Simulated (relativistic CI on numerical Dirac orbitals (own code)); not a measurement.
Line list: Electric-dipole lines, Og LXI

Computed by Dirac-Coulomb-Breit CI, orbitals from a KLI potential per configuration, a model potential for QED, unscaled Slater integrals (own radial code, finite nucleus).

CI space (outside the closed core [Ar] 3d10): 4s2 4p6 4d10 4f12, 4s2 4p6 4d9 4f13, 4s2 4p6 4d10 4f11 5s, 4s2 4p6 4d8 4f14, 4s2 4p6 4d10 4f10 5s2, 4s2 4p5 4d10 4f13, 4s2 4p6 4d10 4f11 5p, 4s2 4p6 4d10 4f10 5s 5p, 4s2 4p6 4d9 4f12 5s, 4s2 4p6 4d9 4f11 5s2, 4s2 4p6 4d8 4f13 5s, 4s2 4p6 4d10 4f11 5d, 4s2 4p4 4d10 4f14, 4s2 4p6 4d10 4f10 5s 5d, 4s2 4p6 4d10 4f10 5p2, 4s 4p6 4d10 4f13, 4s2 4p6 4d9 4f12 5p, 4s2 4p5 4d9 4f14, 4s2 4p6 4d10 4f11 5f, 4s2 4p6 4d10 4f11 6s, 4s2 4p6 4d10 4f11 5g, 4s2 4p5 4d10 4f11 5s2, 4s2 4p6 4d8 4f13 5d, 4s2 4p5 4d10 4f12 5s, 4s2 4p6 4d10 4f11 6d, 4p6 4d10 4f14, 4s 4p6 4d9 4f14, 4s2 4p6 4d10 4f11 7s, 4s2 4p4 4d10 4f13 5s, 4s2 4p4 4d10 4f13 5p, 4s 4p5 4d10 4f14, 4p6 4d10 4f13 5s. Levels of other configurations are missing.

| λ vac (Å) | Lower | Upper | A (s⁻¹) | E lower (Ry) | E upper (Ry) |
| --- | --- | --- | --- | --- | --- |
| 17.525 | 4s2 4p6 4d10 4f12 3H_4 [11] | 4s2 4p6 4d9 4f13 3G°_3 [196] | 1.11e+13 | 7.5923 | 59.5903 |
| 17.760 | 4s2 4p6 4d10 4f12 1I_6 [9] | 4s2 4p6 4d9 4f13 1H°_5 [185] | 9.10e+12 | 4.6710 | 55.9822 |
| 17.785 | 4s2 4p6 4d10 4f12 3H_5 [5] | 4s2 4p6 4d9 4f13 3G°_4 [174] | 5.77e+12 | 3.6970 | 54.9349 |
| 20.616 | 4s2 4p6 4d10 4f11 5s 3I°_7 [15] | 4s2 4p6 4d9 4f12 5s 3H_6 [289] | 1.44e+13 | 36.8769 | 81.0787 |
| 20.698 | 4s2 4p6 4d10 4f11 5s 3G°_5 [20] | 4s2 4p6 4d9 4f12 5s 3F_4 [314] | 1.07e+13 | 37.5266 | 81.5533 |
| 20.703 | 4s2 4p6 4d10 4f11 5s 5I°_8 [14] | 4s2 4p6 4d9 4f12 5s 5H_7 [276] | 1.15e+13 | 36.6336 | 80.6490 |
| 20.747 | 4s2 4p6 4d10 4f11 5s 3H°_6 [18] | 4s2 4p6 4d9 4f12 5s 3G_5 [300] | 6.83e+12 | 37.3611 | 81.2847 |
| 21.082 | 4s2 4p6 4d10 4f12 3H_6 [1] | 4s2 4p6 4d9 4f13 3G°_5 [63] | 7.22e+12 | 0.0000 | 43.2249 |
| 21.133 | 4s2 4p6 4d10 4f12 3F_4 [2] | 4s2 4p6 4d9 4f13 3D°_3 [64] | 4.91e+12 | 0.1633 | 43.2831 |
| 21.255 | 4s2 4p6 4d10 4f11 5s 3G°_5 [16] | 4s2 4p6 4d9 4f12 5s 3G_5 [262] | 7.49e+12 | 37.1552 | 80.0276 |
| 21.562 | 4s2 4p6 4d10 4f11 5s 3H°_6 [18] | 4s2 4p6 4d9 4f12 5s 3H_6 [254] | 7.60e+12 | 37.3611 | 79.6234 |
| 21.641 | 4s2 4p6 4d10 4f11 5s 5I°_8 [14] | 4s2 4p6 4d9 4f12 5s 5I_8 [235] | 6.84e+12 | 36.6336 | 78.7425 |
| 21.676 | 4s2 4p6 4d10 4f11 5s 3I°_7 [15] | 4s2 4p6 4d9 4f12 5s 3I_7 [238] | 5.69e+12 | 36.8769 | 78.9174 |
| 21.899 | 4s2 4p6 4d10 4f12 3F_4 [2] | 4s2 4p6 4d9 4f13 3F°_4 [50] | 2.79e+12 | 0.1633 | 41.7759 |
| 22.215 | 4s2 4p6 4d10 4f11 5s 3G°_5 [16] | 4s2 4p6 4d9 4f12 5s 3H_6 [225] | 5.97e+12 | 37.1552 | 78.1763 |
| 22.297 | 4s2 4p6 4d10 4f11 5s 3H°_6 [18] | 4s2 4p6 4d9 4f12 5s 5H_7 [228] | 5.22e+12 | 37.3611 | 78.2315 |
| 22.526 | 4s2 4p6 4d10 4f11 5s 5I°_7 [26] | 4s2 4p6 4d10 4f11 5p 5K_8 [283] | 7.28e+12 | 40.3569 | 80.8110 |
| 22.548 | 4s2 4p6 4d10 4f11 5s 5I°_8 [14] | 4s2 4p6 4d10 4f11 5p 5K_9 [207] | 6.41e+12 | 36.6336 | 77.0474 |
| 22.562 | 4s2 4p6 4d10 4f11 5s 3K°_8 [31] | 4s2 4p6 4d10 4f11 5p 3L_9 [307] | 7.52e+12 | 41.0244 | 81.4137 |
| 22.616 | 4s2 4p6 4d10 4f11 5s 3L°_9 [48] | 4s2 4p6 4d10 4f11 5p 3M_10 [339] | 7.62e+12 | 41.7116 | 82.0048 |

Terms are leading LS components. Brackets give the number of a level in order of energy, since labels repeat. The list gives strong lines, with weight on those to low levels, without lines whose two gauges differ by over a factor of 2.5, among the lowest 400 of 9992 levels, so that lines to higher ones, which can be the strongest, are missing. Levels whose partners in the same complex of configurations lie outside the list can be far off, and so can their lines. Rates are taken at the computed energies, electric ones in the length gauge.

At this charge energies of transitions that change n are usually good to better than 1 %, and those within a shell (Δn = 0) to a few per cent.

LS names give the leading component of a level, which can be under half, so a name can repeat, a term be missing and a line seem to break the LS rules.

Timing: the calculation behind this took 11 s of wall time on one thread (processor not recorded).
